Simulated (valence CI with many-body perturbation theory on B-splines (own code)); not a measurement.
# Og CXIV: calculated level list

Calculated by configuration interaction combined with many-body perturbation theory (CI+MBPT): three valence electrons over a frozen Dirac-Fock core [He], a basis of 11 s, 11 p, 9 d, 7 f, 5 g, 2 h, 1 i functions for each j, with the one-electron correlation potential Σ1, the two-electron term Σ2, the three-electron term Σ3, Breit, model QED; selected CI, second order for the rest (own B-spline code, finite nucleus).

No measured spectrum was set against this ion. As an estimate, large intervals hold to a few tenths of a per cent, small ones and those within an open d or f shell to about a per cent. The start configuration was taken from a lighter ion of the sequence.

Levels 91 to 98 of 98, with energies above the lowest level, (2s^2 2p1/2) J=1/2. "Leading %" is the weight of the configuration and term that name the level; weights of strongly mixed levels are sums over their largest components and can fall short. In the jj column 3d3/2^4 stands for four electrons in 3d with j = 3/2.

| No. | Configuration | Term | J | E (eV) | Leading % | Second component | g | Leading jj |
| --- | --- | --- | --- | --- | --- | --- | --- | --- |
| 91 | 2s2p3p | ²D | 3/2 | 52730 | 47 | 17 % 2s2p3p ⁴D | 0.940 | 2s 2p3/2 3p1/2 (84 %) |
| 92 | 2p²3s | ⁴P | 3/2 | 52784 | 85 | 10 % 2p²3s ²D | 1.543 | 2p1/2 2p3/2 3s (97 %) |
| 93 | 2p²3s | ²D | 5/2 | 52788 | 65 | 33 % 2p²3s ⁴P | 1.229 | 2p1/2 2p3/2 3s (98 %) |
| 94 | 2p²3p | ²F° | 5/2 | 52811 | 52 | 30 % 2p²3p ²D° | 0.962 | 2p1/2 2p3/2 3p1/2 (100 %) |
| 95 | 2p²3p | ⁴D° | 3/2 | 52812 | 51 | 24 % 2p²3p ²D° | 1.054 | 2p1/2 2p3/2 3p1/2 (100 %) |
| 96 | 2p²3p | ⁴P° | 1/2 | 52813 | 50 | 28 % 2p²3p ⁴D° | 1.687 | 2p1/2 2p3/2 3p1/2 (100 %) |
| 97 | 2p²3s | ²D | 3/2 | 52815 | 51 | 34 % 2p²3s ²P | 0.899 | 2p1/2 2p3/2 3s (86 %) |
| 98 | 2p²3s | ²P | 1/2 | 52817 | 53 | 27 % 2p²3s ⁴P | 1.244 | 2p1/2 2p3/2 3s (80 %) |

Timing: the run behind this took 1.8 min of wall time on one thread of Arm Neoverse V1. The host was shared with other jobs, which can slow a run.
